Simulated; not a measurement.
Polarisability of the protactinium ion Pa+, [Rn] 5f2 7s2, at imaginary frequency. Method: scalar-relativistic Kohn-Sham, LB94 model potential, spin-unpolarised, spherical densities, finite nucleus; Fermi nuclear charge, rms radius 5.6995 fm; computed with a radial shooting solver on a logarithmic mesh with Libxc functionals. Response by self-consistent Sternheimer equations with the Hartree and adiabatic LDA kernel, the relativistic mass of each level held fixed and spin-orbit coupling left out.

| w (hartree) | alpha1(iw) (bohr^3) |
|---|---|
| 0.00266 | 71.22 |
| 0.0143 | 70.89 |
| 0.0360 | 69.11 |
| 0.0697 | 63.96 |
| 0.118 | 54.06 |
| 0.186 | 40.86 |
| 0.280 | 28.24 |
| 0.413 | 18.76 |
| 0.605 | 12.38 |
| 0.892 | 8.048 |
| 1.35 | 4.951 |
| 2.12 | 2.759 |
| 3.59 | 1.329 |
| 6.94 | 0.4924 |
| 17.5 | 0.1112 |

Static values: alpha1 = 71.23 bohr^3 (10.55 angstrom^3; uncoupled 134.9). C6 = 900.7, triple-dipole C9 = 44570 atomic units. One-pole (London) frequency 4 C6 / (3 alpha1^2) = 0.237 hartree, against 0.496 for minus the highest occupied eigenvalue.

The calculation behind this took 1.2 s on one thread (processor not recorded).
